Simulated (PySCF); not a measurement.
Structure problem from calculated spectra and properties.

Formula: C8H11P.

* 1H NMR: chemical shifts (computed TMS as zero) by class: 2.75 (2 H), 2.21 (2 H), 2.04 (3 H), 1.69 (1 H), 1.19 (3 H) ppm [GIAO PBE0/pcSseg-1]
* NMR, other nuclei: isotropic shieldings of nuclei other than C and H, by class: 269 (1 P) ppm [GIAO PBE0/pcSseg-1]
* 13C NMR: chemical shifts (computed TMS as zero) by class: 266.3 (1 C), 131.4 (1 C), 86.5 (1 C), 78.6 (1 C), 34.9 (1 C), 23.3 (1 C), 21.2 (1 C), 15.8 (1 C) ppm [GIAO PBE0/pcSseg-1]
* Rotational structure: rotational constants A, B, C: 2.719, 0.625, 0.559 GHz [GFN2-xTB]
* Dipole: 2.29 D [PBE0/pcSseg-1]

Electronic properties: PySCF, gas phase, density fitting. Levels stand in brackets. The structure is a single GFN2-xTB conformer in the gas phase; no vibrational or solvent corrections. Each NMR value is the plain mean over a class of atoms that symmetry, rotation or inversion makes alike.

Question: What is the compound? Reason from the data.

Answer: Numbering: `[CH:1]#[C:2][CH2:3][P:4]=[C:5]=[C:6]([CH3:7])[CH2:8][CH3:9]`. 8 carbons fall into 8 classes; from least to most shielded: central carbon of cumulated double bonds [C5] (266.3 ppm), outer carbon of cumulated double bonds [C6] (131.4 ppm), alkyne carbon [C2] (86.5 ppm), terminal alkyne carbon [C1] (78.6 ppm), chain CH2 carbon [C8] (34.9 ppm), sp3 carbon bound to phosphorus [C3] (23.3 ppm), methyl carbon [C7] (21.2 ppm), methyl carbon [C9] (15.8 ppm). Hydrogen classes from least to most shielded: 2 H on an sp3 carbon bound to phosphorus, C3 (2.75 ppm), 2 H on a chain CH2 carbon, C8 (2.21 ppm), 3 H on a methyl carbon, C7 (2.04 ppm), 1 H on a terminal alkyne carbon, C1 (1.69 ppm), 3 H on a methyl carbon, C9 (1.19 ppm). The other shieldings belong to: 269 ppm, phosphorus bonded to 2 C [P4]. The optimised geometry has point group C1 and is an asymmetric top. Structure: `C#CCP=C=C(C)CC`. Computed isomers that give other values at the same levels: `CP(C)c1ccccc1` (13C chemical shifts (computed TMS as zero) by class: 153.3 (1 C), 134.4 (2 C), 133.6 (2 C), 131.9 (1 C), 18.5 (2 C) ppm); `C=Cc1c(C)ccp1C` (13C chemical shifts (computed TMS as zero) by class: 159.0 (1 C), 148.9 (1 C), 148.6 (1 C), 148.4 (1 C), 137.9 (1 C), 121.0 (1 C), 17.0 (1 C), 15.9 (1 C) ppm); `CC(C)c1ccccp1` (13C chemical shifts (computed TMS as zero) by class: 197.1 (1 C), 165.5 (1 C), 137.6 (1 C), 136.2 (1 C), 134.4 (1 C), 45.9 (1 C), 32.6 (2 C) ppm). The assignments are read from this structure; whether some other isomer fits the data as well wasn't checked.

Shape of the structure used: `[CH:1]#[C:2][CH2:3][P:4]=[C:5]=[C:6]([CH3:7])[CH2:8][CH3:9]`: C2–C3–P4–C5 -95°, C5–C6–C8–C9 -104°.

Time and hardware: 4 timed runs behind this (PBE0/pcSseg-1 NMR shielding; inputs of 20 atoms) took 40 s to 1.8 min of wall time each, on one thread of Arm Neoverse V1 or Arm Neoverse V2 (where recorded). Some hosts were shared with other jobs, which can slow a run.
